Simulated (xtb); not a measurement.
Species: HS$_{2}$, SMILES `[S+]S` (charge 1, multiplicity 3).

Q: Give a relaxed geometry from GFN2-xTB run with xtb 6.7.1.

A: One answer among several that fit: the end point of this relaxation (other conformers can exist; outside a Z-matrix the atoms follow the SMILES, hydrogens last).
Cartesian coordinates (Å) in one orientation:
```xyz
3

S      1.429    -0.235     0.000
S     -0.315     0.671     0.000
H     -1.114    -0.437     0.000
```
